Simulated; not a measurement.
C2H6BNOS at its PBE0-D4/def2-TZVP geometry, where that method's forces vanish. Charge 0, multiplicity 1. The bonds changed during the relaxation, so this is another structure than the one it started from.

```csv
atom,x (Å),y (Å),z (Å)
C1,-1.184,-1.848,-0.271
S2,-1.448,-0.085,-0.093
C3,0.180,0.522,0.068
N4,1.278,-0.126,0.060
B5,0.319,2.102,0.249
O6,1.570,2.556,0.371
H7,-0.699,-2.264,0.614
H8,-2.169,-2.303,-0.378
H9,-0.596,-2.069,-1.164
H10,2.172,1.790,0.321
H11,1.182,-1.133,-0.055
H12,-0.606,2.857,0.278
```

For each bond, give half the difference of the two atoms' forces along it (eV/Å; positive pushes the atoms apart) under PBE-D4, r2SCAN-D4, B3LYP-D4, ωB97M-V in def2-TZVPP. (An estimate is asked.)

Computed: 
| bond | length (Å) | PBE-D4 | r2SCAN-D4 | B3LYP-D4 | ωB97M-V |
| --- | --- | --- | --- | --- | --- |
| C1–S2 | 1.792 | 0.16 | 0.15 | 0.27 | 0.12 |
| C1–H7 | 1.092 | 0.11 | -0.03 | -0.08 | -0.08 |
| C1–H8 | 1.090 | 0.09 | -0.07 | -0.11 | -0.06 |
| C1–H9 | 1.092 | 0.11 | -0.03 | -0.08 | -0.08 |
| S2–C3 | 1.745 | 0.02 | 0.03 | 0.15 | 0.10 |
| C3–N4 | 1.275 | 0.71 | 0.38 | 0.15 | -0.06 |
| C3–B5 | 1.596 | -0.34 | -0.16 | -0.09 | 0.09 |
| N4–H11 | 1.019 | 0.16 | -0.06 | -0.11 | -0.04 |
| B5–O6 | 1.337 | 0.44 | 0.22 | 0.14 | 0.12 |
| B5–H12 | 1.195 | -0.04 | -0.09 | -0.17 | -0.19 |
| O6–H10 | 0.975 | 0.44 | 0.00 | -0.01 | -0.10 |

B3LYP here is the variant with VWN-RPA as its local correlation; programs differ in this.

Wall times of runs on this molecule (12 atoms): PBE-D4/def2-TZVPP single point, 2.5 s; PBE0-D4/def2-TZVPP single point, 3 s; r2SCAN-D4/def2-TZVPP single point, 4.4 s; B3LYP-D4/def2-TZVPP single point, 4.6 s; wB97M-V/def2-TZVPP single point, 11 s; PBE0-D4/def2-TZVP relaxation, 31 s. They ran on 4 threads of Arm Neoverse V2. The hosts were shared, so the times are rough. The program was a development build.
